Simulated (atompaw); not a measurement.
# u(r) = r·R(r): atom against pseudo-atom (Ra)

Columns: radius, all-electron u(r) and pseudo u(r) of the 7p shell (level -0.97 eV) of radium in the configuration [Xe] 4f14 5d10 6s2 6p6 6d1 7s1 7p0; PBEsol, non-relativistic, PAW (atompaw) scheme, atompaw 4.2.0.5.

```
r (bohr)  all-electron   pseudo
   0.115       -0.0461   0.0021
   0.231        0.0380   0.0083
   0.346        0.0580   0.0183
   0.462       -0.0157   0.0317
   0.577       -0.0809   0.0476
   0.692       -0.1009   0.0654
   0.808       -0.0801   0.0843
   0.923       -0.0357   0.1030
   1.038        0.0168   0.1208
   1.154        0.0674   0.1369
   1.269        0.1093   0.1501
   1.385        0.1408   0.1599
   1.500        0.1609   0.1655
   1.615        0.1705   0.1666
   1.731        0.1708   0.1629
   1.846        0.1633   0.1546
   1.962        0.1492   0.1415
   2.077        0.1303   0.1244
   2.192        0.1077   0.1037
   2.308        0.0821   0.0798
   2.423        0.0549   0.0538
   2.538        0.0268   0.0263
   2.654       -0.0022  -0.0023
   2.769       -0.0308  -0.0308
   2.885       -0.0593  -0.0593
   3.000       -0.0868  -0.0868
```

(1) How many radial nodes do the two functions have?

(2) Is the pseudo-wave norm-conserving?

## Answers

(1) The all-electron 7p function has n − l − 1 = 5 (the table is too coarse to show those close to the nucleus); the pseudo-wave has 1, since 1 lower shell of the same l stays in the valence.

(2) No, it belongs to a PAW set: the norm inside the radius is not constrained, and the difference is carried by the augmentation charge.

Cost: the atompaw run behind this took 2 s of wall time on one thread (processor not recorded).
